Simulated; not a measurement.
`COBBr` + `C[CH](F)[ZnH]` → `CO[BH][ZnH]` + `CC(F)Br`  (formal exchange of groups at a B–Br bond)

Calculated with an electronic-structure code (gas phase, PBE0-D4/def2-TZVP geometries, no zero-point term in ΔE). CBS: MP2 limit from def2 TZ/QZ plus the TZ coupled-cluster correction, frozen cores. DFT in def2-TZVPP. For Br outer-core shells are correlated without core-valence functions, which leaves a few kJ/mol of doubt a bond. Scalar relativity is left out up to krypton. One conformer a species, not always the lowest.

`COBBr`:

```xyz
8

C    -0.123   -0.981    0.580
O    -0.400   -0.138   -0.525
B     0.136    1.076   -0.634
Br   -0.311    2.129   -2.174
H     0.329   -1.902    0.209
H     0.554   -0.500    1.289
H    -1.064   -1.222    1.076
H     0.879    1.538    0.179
```

`C[CH](F)[ZnH]`:

```xyz
9

C    -0.561    0.116   -0.993
C    -0.304   -0.247    0.449
F    -1.136    0.556    1.263
Zn    1.544    0.012    1.114
H    -0.270    1.145   -1.217
H     0.012   -0.546   -1.651
H    -1.622    0.004   -1.243
H    -0.634   -1.278    0.622
H     2.972    0.239    1.655
```

`CO[BH][ZnH]`:

Cartesian coordinates in Å:
```
C 0.063 1.434 -0.824
O 0.315 0.082 -0.486
B -0.235 -0.510 0.592
Zn 0.232 -2.514 0.960
H 1.010 1.978 -0.832
H -0.371 1.473 -1.824
H -0.621 1.895 -0.106
H -0.968 0.176 1.274
H 0.574 -4.012 1.245
```

`CC(F)Br`:

```xyz
8

C    -0.168    0.515    0.612
C     0.086   -0.551   -0.409
F     1.225   -1.232   -0.112
Br    0.278    0.220   -2.196
H    -1.090    1.048    0.381
H    -0.263    0.046    1.595
H     0.659    1.225    0.633
H    -0.726   -1.270   -0.505
```

| level | ΔE (kJ/mol) |
| --- | --- |
| r2SCAN-D4 | 114.2 |
| ωB97M-V | 112.6 |
| HF/def2-TZVPP | 119.0 |
| CCSD/CBS(def2) | 116.7 |

Problem. What does CCSD(T)/CBS give? (Estimate.)

Solution. The program gave: +115.1 kJ/mol. The listed levels differ from it by -0.9, -2.5, 3.9, 1.6 kJ/mol.

Largest T1 diagnostic among the species: 0.016.

From PBE to PBE0 (25 % exact exchange), in def2-TZVPP and without D4, ΔE moves by +3.9 kJ/mol.

CCSD(T)/CBS has its own doubt, a few kJ/mol and more with outer-core shells, so smaller differences from it don't rank the levels.

Wall times of runs on species here (8 to 9 atoms): PBE0-D4/def2-TZVPP single point (4 runs), 1.4 to 3.4 s each on 2 to 4 threads; r2SCAN-D4/def2-TZVPP single point (4 runs), 2.1 to 6.5 s each on 2 to 4 threads; B97M-V/def2-TZVPP single point (3 runs), 3.9 to 12 s each on 2 to 4 threads; PBE0-D4/def2-TZVP relaxation (4 runs), 11 to 32 s each on 2 to 4 threads; PBE0-D4/def2-TZVP vibrational analysis (3 runs), 51 s to 2.1 min each on 2 to 4 threads; CCSD(T)/def2-TZVPP single point (2 runs), 37 s to 2.4 min each on 2 threads. They ran on AMD EPYC 7R43 or Arm Neoverse V2 (where recorded). Some hosts were shared with other jobs. The program was a development build.
